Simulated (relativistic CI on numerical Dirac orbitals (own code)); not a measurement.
# Rf³⁴⁺: sensitivity of the levels to the model

Base calculation: Dirac-Coulomb-Breit CI, KLI orbitals optimised for each configuration, QED by a radiative potential, unscaled Slater integrals.

Configurations in the expansion (outside the closed core [Kr] 4d10 4f14): 5s2 5p6 5d2, 5s2 5p6 5d 5f, 5s2 5p5 5d3, 5s2 5p6 5d 5g, 5s2 5p6 5d 6s, 5s2 5p5 5d2 5f, 5s 5p6 5d3, 5s2 5p6 5f 6s, 5s2 5p6 5d 6p, 5s2 5p5 5d2 5g, 5s 5p6 5d2 5f, 5s2 5p6 5f2, 5s2 5p5 5f3, 5s2 5p6 6s2, 5s2 5p5 5f 6s2. Double excitations out of closed p, d and f shells are left out; levels of such configurations are missing from the list, as are those of other unlisted configurations, and high levels can miss mixing partners. These lack a partner that the ground configuration has and come out too high: 5s2 5p5 5d2 5g, 5s 5p6 5d2 5f.

Variants: (1) QED terms removed; (2) one mean potential for all configurations. Shifts of the energy above 5s2 5p6 5d2 3F_2, in cm⁻¹, for the lowest level and the first level of each name with at least 55 % of one term (blank where a level changes its place among those of its configuration and J or its character, or is not in the variant):

```json
{"Level": "5s2 5p6 5d2 3F_2", "Base": "0", "Δ(1)": "0", "Δ(2)": "0"}
{"Level": "5s2 5p6 5d2 3P_0", "Base": "53377", "Δ(1)": "-6", "Δ(2)": "-3"}
{"Level": "5s2 5p6 5d2 3F_3", "Base": "198026", "Δ(1)": "-407", "Δ(2)": "-36"}
{"Level": "5s2 5p6 5d2 3P_1", "Base": "229724", "Δ(1)": "-403", "Δ(2)": "-34"}
{"Level": "5s2 5p6 5d2 1G_4", "Base": "230899", "Δ(1)": "-410", "Δ(2)": "-36"}
{"Level": "5s2 5p6 5d2 3F_4", "Base": "415345", "Δ(1)": "-811", "Δ(2)": "-71"}
{"Level": "5s2 5p6 5d2 1S_0", "Base": "493468", "Δ(1)": "-813", "Δ(2)": "-75"}
{"Level": "5s2 5p5 5d3 3P°_1", "Base": "1545278", "Δ(1)": "+1759", "Δ(2)": "-1230"}
{"Level": "5s2 5p5 5d3 3I°_7", "Base": "1550593", "Δ(1)": "+1767", "Δ(2)": "-1229"}
{"Level": "5s2 5p6 5d 5f 3H°_4", "Base": "1601287", "Δ(1)": "+320", "Δ(2)": "-1269"}
```

At this charge energies of transitions that change n are usually good to better than 1 %, and those within a shell (Δn = 0) to a few per cent. Terms inside the open d or f shell come out 10 to 20 % too wide with unscaled integrals.

Ionisation energy from the two ground configurations alone: base 1113.92 eV. The NIST ASD value (theoretical) is 1114 eV.

LS names give the leading component of a level, which can be under half, so a name can repeat, a term be missing and a line seem to break the LS rules.

Time and hardware: 3 timed runs behind this needed 0.95 to 1.7 s of wall time each, on one thread of Arm Neoverse V2. The hosts were shared, so the times are rough.
